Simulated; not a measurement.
Neutral bohrium, configuration [Rn] 5f14 6d5 7s2. Calculated with a radial shooting solver on a logarithmic mesh with Libxc functionals: non-relativistic Kohn-Sham, SOGGA, spin-polarised, spherical densities, point nucleus; open shells are filled with parallel spins first (spin-orbit coupling, left out, can overturn this in heavy ions); relativity is left out, which matters for an element this heavy.

Unscreened Slater integrals over Kohn-Sham orbitals (cm^-1). They are taken over the spin-up orbitals. Empty in this configuration: 7p.

F0(7s,7s): 55000
F0(7s,6d): 65808
G2(7s,6d): 13709
F0(7s,6p): 68822
G1(7s,6p): 4149.2
F0(7s,5f): 71744
G3(7s,5f): 2019.1
F0(7s,7p): 46414
G1(7s,7p): 28623
F0(6d,6d): 98682
F2(6d,6d): 51898
F4(6d,6d): 34444
F0(6d,6p): 112990
F2(6d,6p): 56489
G1(6d,6p): 66931
G3(6d,6p): 41759
F0(6d,5f): 125350
F2(6d,5f): 34411
F4(6d,5f): 16569
G1(6d,5f): 11393
G3(6d,5f): 10180
G5(6d,5f): 8175.2
F0(6d,7p): 51708
F2(6d,7p): 15280
G1(6d,7p): 6803.1
G3(6d,7p): 5332.6
F0(6p,6p): 137150
F2(6p,6p): 75326
F0(6p,5f): 164130
F2(6p,5f): 60488
G2(6p,5f): 25510
G4(6p,5f): 20782
F0(6p,7p): 53134
F2(6p,7p): 10368
G0(6p,7p): 1550.2
G2(6p,7p): 2142.8
F0(5f,5f): 250980
F2(5f,5f): 127550
F4(5f,5f): 84758
F6(5f,5f): 62868
F0(5f,7p): 54598
F2(5f,7p): 5195.6
G2(5f,7p): 1108.9
G4(5f,7p): 1000.8
F0(7p,7p): 41099
F2(7p,7p): 21709

Derived for the open shells (J is the average intra-shell exchange parameter used in DFT+U). 6d: Racah B = F2/49 - 5 F4/441 = 668.6 cm^-1, C = 35 F4/441 = 2734 cm^-1, C/B = 4.09, F4/F2 = 0.664, J = (F2 + F4)/14 = 6167 cm^-1.

Timing: the run behind this took 0.26 s of wall time on one thread (processor not recorded).
